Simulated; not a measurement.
Reactions of `B[SiH](F)F`.

Isolated molecules relaxed with PBE0-D4/def2-TZVP; ΔE leaves out vibrations. CBS: MP2 limit from def2 TZ/QZ plus the TZ coupled-cluster correction, frozen cores. This one scheme is used for every species. DFT in def2-TZVPP. def2 core potentials past Kr. For Ge, In, Se outer-core shells are correlated without core-valence functions, which leaves a few kJ/mol of doubt a bond. Scalar relativity is left out up to krypton. One conformer a species, not always the lowest. Close contacts that the SMILES don't draw, and that count in the energies: S···B 2.09 Å in `B[SiH](F)[S][InH2]`.

```tsv
reaction	CCSD(T)/CBS(def2) (kJ/mol)
`B[SiH](F)F` + `Cl[SiH2][SeH]` → `B[Se][SiH2]Cl` + `F[SiH2]F`	-126
`B[SiH](F)F` + `[Cl][GeH2][NH][SiH](Cl)Cl` → `F[SiH](F)N[SiH](Cl)Cl` + `[BH2][GeH2][Cl]`	?
`B[SiH](F)F` + `C=C[SiH2][S][AlH2]` → `C=C[SiH2]S[SiH](F)F` + `[BH2][AlH2]`	56
`B[SiH](F)F` + `CN[SiH3]` → `BN(C)[SiH3]` + `F[SiH2]F`	-182
`B[SiH](F)F` + `C[S][InH2]` → `B[SiH](F)[S][InH2]` + fluoromethane	?
`B[SiH](F)F` + silanol → `F[SiH](F)O[SiH3]` + BH₃	?
`B[SiH](F)F` + `CCN[SiH3]` → `BCN[SiH3]` + `C[SiH](F)F`	-82
`B[SiH](F)F` + `BB(C)BCl` → `B[SiH](F)BCl` + `BB(C)F`	30
`B[SiH](F)F` + `O[SiH2]O[SiH2]Cl` → `O[SiH2]O[SiH](F)F` + `B[SiH2]Cl`	-29
`B[SiH](F)F` + `[SiH3]S[CH2][GeH3]` → `F[SiH](F)S[SiH3]` + `B[CH2][GeH3]`	-182
```

**Question.** Fill in the missing values. (Estimate.)

**Answer.** The calculation gave: `B[SiH](F)F` + `[Cl][GeH2][NH][SiH](Cl)Cl` → `F[SiH](F)N[SiH](Cl)Cl` + `[BH2][GeH2][Cl]`: -81.3 kJ/mol; `B[SiH](F)F` + `C[S][InH2]` → `B[SiH](F)[S][InH2]` + fluoromethane: +63.5 kJ/mol; `B[SiH](F)F` + silanol → `F[SiH](F)O[SiH3]` + BH₃: -170.6 kJ/mol.

Largest T1 diagnostic: 0.015, for `B[SiH](F)[S][InH2]`.

Wall times of runs on species here (4 to 13 atoms): PBE0-D4/def2-TZVPP single point (30 runs), 0.45 to 10 s each on 2 to 4 threads, plus one NVIDIA H100 GPU for 3 of the runs; PBE0-D4/def2-TZVP vibrational analysis (23 runs), 3.5 s to 5 min each on 2 to 4 threads. They ran on various AMD EPYC, Arm Neoverse and Intel Xeon processors (where recorded). Some hosts and some GPUs were shared with other jobs. The program was a development build.
